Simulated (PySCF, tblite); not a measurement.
Isomers of C7H6NO (doublet state), one GFN2-xTB conformer each. Single-point energies are computed at B3LYP/pcH-1 (PySCF, gas phase, no added dispersion term), electronic only. GFN2-xTB treats the open shell by occupation alone, and not every SCF solution was tested for stability.

Question: Rank them by B3LYP/pcH-1 energy, lowest first (kcal/mol).
A. `[CH:1]#[C:2][C:3](=[O:4])[NH:5][CH2:6][C:7]#[C:8][CH2:9]` (doublet state) with C2–C3–N5–C6 -178°, C3–N5–C6–C7 126°
B. `[N:1]#[C:2][C:3]1[CH2:4][CH:5]=[CH:6][C:7](=[O:8])[CH2:9]1` (doublet state) with C2–C3–C4–C5 -134°, C3–C4–C5–C6 -8°, C5–C6–C7–O8 165°, C6–C7–C9–C3 43°
C. `[N:1]#[C:2][C@@H:3]1[CH2:4][C:5]=[CH:6][C:7](=[O:8])[CH2:9]1` (doublet state) with C2–C3–C4–C5 -168°, C3–C4–C5–C6 19°, C5–C6–C7–O8 180°, C6–C7–C9–C3 -33°

Answer: B (0.0), C (21.3), A (58.4).

As drawn, the highest has an N–H bond, which the lowest lacks. GFN2-xTB itself gives, in the same order: 0.0, 20.7, 51.6. Both levels put the same isomer lowest; measured from each level's own lowest isomer, the values differ by up to 6.8 kcal/mol (C#CC(=O)NCC#C[CH2]: 51.6 against 58.4).

Q: What happens when harmonic zero-point energies from GFN2-xTB frequencies are added?

A: 
```tsv
SMILES	ZPE (kcal/mol)	electronic (kcal/mol)	with ZPE (kcal/mol)
N#C[C]1CC=CC(=O)C1	68.4	0.0	0.0
N#C[C@@H]1C[C]=CC(=O)C1	68.8	21.3	21.7
C#CC(=O)NCC#C[CH2]	64.7	58.4	54.7
```

The zero-point energies span 4.1 kcal/mol. The order is unchanged.

Wall-clock times with 15 atoms in the input: PySCF (3 runs), 63 s to 1.7 min each. They ran on one thread of various AMD EPYC and Arm Neoverse processors. Each time covers all that its run computed. The hosts were shared with other jobs, which can slow a run.
